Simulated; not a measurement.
Results of a calculation; reference values are marked as such.
Species: the uranium ion U35+. Configuration: [Ar] 3d10 4s2 4p5 4d10 4f11 5d1 (not the ground configuration). Level of theory: Dirac Kohn-Sham, PBE, spin-unpolarised, spherical densities, point nucleus; open shells fill j = l - 1/2 first (a radial shooting solver on a logarithmic mesh with Libxc functionals).

Unscreened Slater integrals over Kohn-Sham orbitals (hartree). Large and small components are both included. Empty in this configuration: 5d5/2.

integral           value
F0(5d3/2,5d3/2)   1.3657
F2(5d3/2,5d3/2)  0.71534
F0(5d3/2,4f7/2)   1.6823
F2(5d3/2,4f7/2)  0.54837
G3(5d3/2,4f7/2)  0.17143
G5(5d3/2,4f7/2)  0.14677
F0(5d3/2,4f5/2)   1.6867
F2(5d3/2,4f5/2)  0.54387
G1(5d3/2,4f5/2)  0.15603
G3(5d3/2,4f5/2)  0.17093
F0(5d3/2,4d5/2)   1.6676
F2(5d3/2,4d5/2)  0.56666
G2(5d3/2,4d5/2)  0.17341
G4(5d3/2,4d5/2)  0.15156
F0(5d3/2,5d5/2)   1.3530
F2(5d3/2,5d5/2)  0.70842
G2(5d3/2,5d5/2)  0.70567
G4(5d3/2,5d5/2)  0.49067
F0(4f7/2,4f7/2)   2.7626
F2(4f7/2,4f7/2)   1.4579
F4(4f7/2,4f7/2)  0.94988
F6(4f7/2,4f7/2)  0.69446
F0(4f7/2,4f5/2)   2.7801
F2(4f7/2,4f5/2)   1.4645
F4(4f7/2,4f5/2)  0.95357
G2(4f7/2,4f5/2)   1.4499
G4(4f7/2,4f5/2)  0.94446
G6(4f7/2,4f5/2)  0.69044
F0(4f7/2,4d5/2)   2.6565
F2(4f7/2,4d5/2)   1.3253
F4(4f7/2,4d5/2)  0.86060
G1(4f7/2,4d5/2)   1.3936
G3(4f7/2,4d5/2)  0.94881
G5(4f7/2,4d5/2)  0.69323
F0(4f7/2,5d5/2)   1.6580
F2(4f7/2,5d5/2)  0.53324
F4(4f7/2,5d5/2)  0.27753
G1(4f7/2,5d5/2)  0.15117
G3(4f7/2,5d5/2)  0.16631
G5(4f7/2,5d5/2)  0.14264
F0(4f5/2,4f5/2)   2.7980
F2(4f5/2,4f5/2)   1.4717
F4(4f5/2,4f5/2)  0.95775
F0(4f5/2,4d5/2)   2.6716
F2(4f5/2,4d5/2)   1.3257
F4(4f5/2,4d5/2)  0.85857
G1(4f5/2,4d5/2)   1.3794
G3(4f5/2,4d5/2)  0.93969
G5(4f5/2,4d5/2)  0.68667
F0(4f5/2,5d5/2)   1.6623
F2(4f5/2,5d5/2)  0.52889
F4(4f5/2,5d5/2)  0.27439
G1(4f5/2,5d5/2)  0.14980
G3(4f5/2,5d5/2)  0.16412
G5(4f5/2,5d5/2)  0.14058
F0(4d5/2,4d5/2)   2.6021
F2(4d5/2,4d5/2)   1.3272
F4(4d5/2,4d5/2)  0.89977
F0(4d5/2,5d5/2)   1.6436
F2(4d5/2,5d5/2)  0.55155
F4(4d5/2,5d5/2)  0.28945
G0(4d5/2,5d5/2)  0.13833
G2(4d5/2,5d5/2)  0.17331
G4(4d5/2,5d5/2)  0.15005
F0(5d5/2,5d5/2)   1.3408
F2(5d5/2,5d5/2)  0.70272
F4(5d5/2,5d5/2)  0.48845

Timing: the calculation behind this took 0.2 s (wall time) on one thread (processor not recorded).
